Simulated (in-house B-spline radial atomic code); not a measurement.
A radial electron density 4πr²n(r) was computed for an atom or ion in its tabulated ground configuration with a B-spline radial code for spherical atoms; method: Dirac-Kohn-Sham BLYP, spherical fractional occupations. Columns: r (bohr), 4πr²n(r) (electrons per bohr), bar.

```
0.000194    5.084 #
0.000241    6.987 ##
  0.0003    9.514 ##
0.000373    12.79 ###
0.000464    17.06 ####
0.000578    22.57 #####
0.000718     29.5 ######
0.000893    38.25 ########
 0.00111    49.03 ###########
 0.00138    62.07 #############
 0.00172    77.64 #################
 0.00214    95.21 ####################
 0.00266    114.2 #########################
  0.0033    133.2 #############################
 0.00411      151 ################################
 0.00511    164.6 ###################################
 0.00635    171.8 #####################################
  0.0079    171.3 #####################################
 0.00983    163.7 ###################################
  0.0122    153.6 #################################
  0.0152    148.1 ################################
  0.0189    154.5 #################################
  0.0235    173.8 #####################################
  0.0292    196.1 ##########################################
  0.0364    204.7 ############################################
  0.0452    191.2 #########################################
  0.0562      171 #####################################
  0.0699      172 #####################################
   0.087    195.6 ##########################################
   0.108      202 ###########################################
   0.134    168.7 ####################################
   0.167    136.4 #############################
   0.208    145.8 ###############################
   0.259    152.5 #################################
   0.322    113.2 ########################
     0.4    68.66 ###############
   0.497    56.97 ############
   0.619    55.58 ############
   0.769    43.88 #########
   0.957    29.68 ######
    1.19    19.25 ####
    1.48    11.19 ##
    1.84    5.177 #
    2.29    1.744 
    2.85   0.4019 
    3.54  0.05924 
     4.4 0.004798 
    5.47 0.0001932
```

(1) Which atom or ion is it?
A. Sg4+
B. Lr3+
C. Lr2+
D. Lr4+

Results:

(1) B. The area under the curve, ∫4πr²n dr = ∫r·4πr²n d(ln r) on this logarithmic grid, is 100 electrons, which only this option has. The configuration is [Rn] 5f14.

Run time: the calculation behind this took 2.8 s (wall time) on one thread (processor not recorded).
